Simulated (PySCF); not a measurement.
The aim was a calculation of C3H7O2 (SMILES CC([O])CO), doublet, at a GFN2-xTB geometry with CASSCF(5,6)/STO-3G run with PySCF.

PySCF was given this input:
```python
from pyscf import gto, scf, mcscf
import numpy

mol = gto.M(
    atom='''
C     1.167437    1.093645    0.004006
C     0.521585   -0.302531    0.140585
O     0.995087   -1.067838    1.088108
C    -1.031502   -0.232437    0.092942
O    -1.430954    0.282873   -1.153783
H     0.972751    1.651578    0.917061
H     2.242490    1.002011   -0.120588
H     0.735214    1.612695   -0.845215
H     0.774272   -0.808134   -0.830444
H    -1.356233    0.420174    0.915486
H    -1.434422   -1.238676    0.265091
H    -2.392260    0.288006   -1.201185
''',
    basis='sto-3g',
    charge=0,
    spin=1,
    verbose=4,
)

mf = scf.ROHF(mol)
mf.kernel()
mc = mcscf.CASSCF(mf, 5, 6)
mc.fix_spin_(ss=0.75)
mc.kernel()
occ = numpy.linalg.eigvalsh(mc.fcisolver.make_rdm1(mc.ci, mc.ncas, mc.nelecas))[::-1]
ss = mc.fcisolver.spin_square(mc.ci, mc.ncas, mc.nelecas)[0]
print('natural occupations', occ.round(4), ' <S^2>', round(ss, 4))
```

What the program printed (banner, timings and long lists left out):

```
cycle= 5 E= -263.926500227388  delta_E= -0.000721  |g|= 0.00879  |ddm|= 0.0588
  HOMO = -0.0769678544336959  LUMO = 0.552250178592574  gap/eV = 17.12189
cycle= 6 E= -263.926617191637  delta_E= -0.000117  |g|= 0.00385  |ddm|= 0.0251
  HOMO = -0.0764544395495743  LUMO = 0.552370185156194  gap/eV = 17.11119
cycle= 7 E= -263.926662609619  delta_E= -4.54e-05  |g|= 0.0027  |ddm|= 0.013
  HOMO = -0.0762868817132141  LUMO = 0.552388417811039  gap/eV = 17.10713
cycle= 8 E= -263.92670027238  delta_E= -3.77e-05  |g|= 0.00256  |ddm|= 0.0115
  HOMO = -0.0761671431387581  LUMO = 0.552446403971427  gap/eV = 17.10545
cycle= 9 E= -263.926756743746  delta_E= -5.65e-05  |g|= 0.00249  |ddm|= 0.0175
  HOMO = -0.0759510123133191  LUMO = 0.552616715118502  gap/eV = 17.10420
cycle= 10 E= -263.926869314977  delta_E= -0.000113  |g|= 0.00238  |ddm|= 0.0361
  HOMO = -0.0677632606912045  LUMO = 0.553714516668046  gap/eV = 16.91127
cycle= 11 E= -263.92741818776  delta_E= -0.000549  |g|= 0.00371  |ddm|= 0.223
  HOMO = -0.069087453684997  LUMO = 0.553749887057781  gap/eV = 16.94827
cycle= 12 E= -263.92743968735  delta_E= -2.15e-05  |g|= 0.00317  |ddm|= 0.00848
  HOMO = -0.0573461857325501  LUMO = 0.555105090379855  gap/eV = 16.66565
cycle= 13 E= -263.927675750849  delta_E= -0.000236  |g|= 0.00733  |ddm|= 0.242
  HOMO = -0.0593464466933926  LUMO = 0.55505855211252  gap/eV = 16.71881
cycle= 14 E= -263.927688637936  delta_E= -1.29e-05  |g|= 0.00655  |ddm|= 0.00599
  HOMO = -0.0688797004850541  LUMO = 0.555251856202244  gap/eV = 16.98348
cycle= 15 E= -263.927761396852  delta_E= -7.28e-05  |g|= 0.00287  |ddm|= 0.0473
  HOMO = -0.0718783921684942  LUMO = 0.555452690644228  gap/eV = 17.07055
cycle= 16 E= -263.927778832488  delta_E= -1.74e-05  |g|= 0.00158  |ddm|= 0.0469
  HOMO = -0.0735215500316075  LUMO = 0.555449443567757  gap/eV = 17.11517
cycle= 17 E= -263.927781636809  delta_E= -2.8e-06  |g|= 0.000911  |ddm|= 0.0054
  HOMO = -0.0758272762230703  LUMO = 0.555432673342692  gap/eV = 17.17746
cycle= 18 E= -263.927782978027  delta_E= -1.34e-06  |g|= 4.16e-05  |ddm|= 0.00307
  HOMO = -0.0756424607705941  LUMO = 0.555443920658489  gap/eV = 17.17274
cycle= 19 E= -263.927782978517  delta_E= -4.9e-10  |g|= 5.45e-05  |ddm|= 0.00143
  HOMO = -0.0757235456904122  LUMO = 0.5554430267156  gap/eV = 17.17492
cycle= 20 E= -263.927782982297  delta_E= -3.78e-09  |g|= 2.31e-05  |ddm|= 8.99e-05
  HOMO = -0.075785010257719  LUMO = 0.555440897594962  gap/eV = 17.17653
cycle= 21 E= -263.927782983324  delta_E= -1.03e-09  |g|= 2.31e-06  |ddm|= 0.000321
  HOMO = -0.0757790089549604  LUMO = 0.555441251581695  gap/eV = 17.17638
cycle= 22 E= -263.927782983337  delta_E= -1.25e-11  |g|= 4.1e-07  |ddm|= 6.88e-05
  HOMO = -0.0757793806672246  LUMO = 0.555441292208537  gap/eV = 17.17639
Extra cycle  E= -263.927782983336  delta_E= 4.55e-13  |g|= 2.23e-07  |ddm|= 1.08e-06
converged SCF energy = -263.927782983336
Traceback (most recent call last):
  File "input.py", line 29, in <module>
  File "site-packages/pyscf/mcscf/mc1step.py", line 870, in kernel
  File "site-packages/pyscf/mcscf/casci.py", line 875, in check_sanity
  File "site-packages/pyscf/mcscf/casci.py", line 825, in ncore
AssertionError
```

Task: Diagnose this run.

Result: The numbers of orbitals and electrons are swapped; PySCF takes orbitals first. The run stops with an error: `AssertionError`. Mend: CASSCF(mf, 6, 5).
```diff
 mf.kernel()
-mc = mcscf.CASSCF(mf, 5, 6)
+mc = mcscf.CASSCF(mf, 6, 5)
 mc.fix_spin_(ss=0.75)
```
The mended run converges to -263.96217 Eh.
